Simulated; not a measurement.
Coupled-cluster diagnostics for the cluster Al₅F₃⁺.

Geometry of the doublet (PBE-D4/def2-SVP):

```xyz
8

Al   -1.797    1.393    0.858
Al    0.776   -3.294    0.349
Al    0.836   -0.217    1.363
Al   -1.081   -0.623   -0.850
Al    0.676    1.518   -1.189
F    -0.617    2.458   -0.174
F    -0.467   -2.391   -0.791
F     1.673    1.156    0.435
```

Correlated methods freeze 28 core orbitals. Another isomer (doublet) lies 0.26 eV lower at PBE0-D4/def2-TZVP; other spin states weren't run for this one.

Question: Estimate the CCSD(T) correlation energy, the shares of MP2 and (T), T1 and the reference's ⟨S²⟩ for: charge 1, doublet, own geometry in def2-SVP; and the rough time on 4 threads of Intel Xeon 6975P-C on a shared host.

Answer: 
```
                          state     basis  correlation (eV)  MP2 share (%)  (T) share (%)     T1  ⟨S²⟩ (pure)  wall time                      remarks
charge 1, doublet, own geometry  def2-SVP           -23.894           90.0            3.1  0.054  1.62 (0.75)       29 s  large T1, spin-contaminated
```
Customary marks for T1 are 0.02 (closed shells), 0.045 (open shells) and about 0.05 (3d metals). T1 exceeds 0.02 in 1 of 1 rows and 0.045 in 1; the higher it lies, the less the single-reference result can be trusted.
